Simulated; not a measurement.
Ionisation ladder of einsteinium, from Es I to Es XXII. Each ion is in the ground configuration listed by NIST, and IE = E(next ion) - E(this ion). Calculated with a radial shooting solver on a logarithmic mesh with Libxc functionals: non-relativistic Kohn-Sham, TPSS, spin-polarised, spherical densities, point nucleus; open shells are filled with parallel spins first (spin-orbit coupling, left out, can overturn this in heavy ions); meta-GGA in the generalised Kohn-Sham scheme; relativity is left out, which matters for an element this heavy.

| species | configuration | E (hartree) | IE, Delta-SCF (eV) | <r> HOMO (bohr) | IE, NIST (eV) | kind | error (eV) |
|---|---|---|---|---|---|---|---|
| Es I | [Rn] 5f11 7s2 | -30549.0395 | 5.202 | 4.75 | 6.368 | exp. | -1.167 |
| Es II | [Rn] 5f11 7s1 | -30548.8483 | 10.207 | 4.22 | 12.2 | semi-emp. | -1.993 |
| Es III | [Rn] 5f11 | -30548.4732 | 32.418 | 1.06 | 22.7 | semi-emp. | +9.718 |
| Es IV | [Rn] 5f10 | -30547.2819 | 48.708 | 1.02 | 38.8 | semi-emp. | +9.908 |
| Es V | [Rn] 5f9 | -30545.4919 | 66.166 | 0.992 | 54 | theory | +12.066 |
| Es VI | [Rn] 5f8 | -30543.0604 | 84.641 | 0.966 | 71 | theory | +13.641 |
| Es VII | [Rn] 5f7 | -30539.9498 | 109.93 | 1.53 | 97 | theory | +12.9 |
| Es VIII | [Rn] 5f6 | -30535.9099 | 130.72 | 1.49 | 113 | theory | +17.8 |
| Es IX | [Rn] 5f5 | -30531.1059 | 152.31 | 1.45 | 137 | theory | +15.3 |
| Es X | [Rn] 5f4 | -30525.5085 | 92.353 | 1.41 | 157 | theory | -64.647 |
| Es XI | [Hg] 5f7 6p2 | -30522.1146 | 179.24 | 1.42 | 180 | theory | -0.8 |
| Es XII | [Hg] 5f6 6p2 | -30515.5276 | 202.31 | 1.39 | 206 | theory | -3.7 |
| Es XIII | [Hg] 5f5 6p2 | -30508.0927 | 226.07 | 1.36 | 231 | theory | -4.9 |
| Es XIV | [Hg] 5f4 6p2 | -30499.7846 | 218.73 | 1.33 | 252 | theory | -33.3 |
| Es XV | [Hg] 5f4 6p1 | -30491.7466 | 234.86 | 1.31 | 270 | theory | -35.1 |
| Es XVI | [Hg] 5f4 | -30483.1156 | 290.03 | 1.25 | 294 | theory | -4.0 |
| Es XVII | [Hg] 5f3 | -30472.4573 | 315.96 | 1.23 | 317 | theory | -1.0 |
| Es XVIII | [Hg] 5f2 | -30460.8462 | 342.45 | 1.21 | 342 | theory | +0.4 |
| Es XIX | [Hg] 5f1 | -30448.2615 | 369.47 | 1.19 | 367 | theory | +2.5 |
| Es XX | [Hg] | -30434.6838 | 360.69 | 1.17 | 398 | theory | -37.3 |
| Es XXI | [Xe] 4f14 5d10 6s1 | -30421.4288 | 380.91 | 1.16 | 421 | theory | -40.1 |
| Es XXII | [Xe] 4f14 5d10 | -30407.4306 | 585.43 | 0.702 | 576 | theory | +9.4 |

Reference values: NIST Atomic Spectra Database (exp. = measured, semi-emp. = semi-empirical, theory = theoretical value adopted there). Errors are taken from the NIST values before rounding. The ionisation energy per charge of the ion left behind rises most, in proportion, at Es III ([Rn] 5f11), from 5.104 to 10.806 eV. Against the entries that are not theoretical the mean signed error is +8.4 % and the largest +42.8 %. Relativity is left out here, which matters for elements this heavy. Open shells are spherical and high-spin; term and fine-structure splittings are not resolved. Where the value falls from one ion to the next, the NIST configurations are not the lowest of this model.

Run times: 23 timed runs behind this took 0.23 to 0.31 s of wall time each (median 0.26 s), on one thread (processor not recorded).
